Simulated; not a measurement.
`[OH][Ga]([OH])[CH2]F`. The species carries charge 0 and has multiplicity 1. All single points use the PBE0-D4/def2-TZVP geometry. It is one conformer, not always the lowest.

```xyz
9

O     0.938    0.921   -1.576
Ga   -0.237    0.144   -0.482
O    -1.879   -0.006   -1.148
C     0.191   -0.519    1.331
F     1.530   -0.270    1.614
H     1.820    0.998   -1.207
H    -1.959    0.352   -2.036
H    -0.420   -0.023    2.091
H     0.016   -1.595    1.414
```

Problem. What is the dipole moment at PBE/def2-TZVPP? (Estimate.)

Solution. Computed: 0.63 D, with components (0.07, -0.24, 0.58) D in this frame, pointing from negative to positive charge.

Problem. And with r2SCAN, B3LYP, ωB97M-V? (Best estimate.)

Solution. The program gave: r2SCAN 0.65 D, B3LYP 0.68 D, ωB97M-V 0.66 D.

Problem. Give the Mulliken charges with PBE, ωB97M-V, r2SCAN in def2-TZVPP. (Best estimate.)

Solution. Computed: 
| atom | PBE | ωB97M-V | r2SCAN |
| --- | --- | --- | --- |
| O1 | -0.37 | -0.41 | -0.43 |
| Ga2 | 0.46 | 0.62 | 0.58 |
| O3 | -0.38 | -0.42 | -0.44 |
| C4 | -0.07 | -0.15 | -0.01 |
| F5 | -0.21 | -0.24 | -0.25 |
| H6 | 0.18 | 0.17 | 0.19 |
| H7 | 0.19 | 0.18 | 0.20 |
| H8 | 0.11 | 0.13 | 0.08 |
| H9 | 0.11 | 0.12 | 0.08 |

B3LYP here is the variant with VWN-RPA as its local correlation; programs differ in this.

Wall times of runs on this molecule (9 atoms): PBE0-D4/def2-TZVPP single point, 2.4 s; wB97M-V/def2-TZVPP single point, 9 s; PBE0-D4/def2-TZVP relaxation, 20 s. They ran on 4 threads of Arm Neoverse V2. The hosts were shared, so the times are rough. The program was a development build.
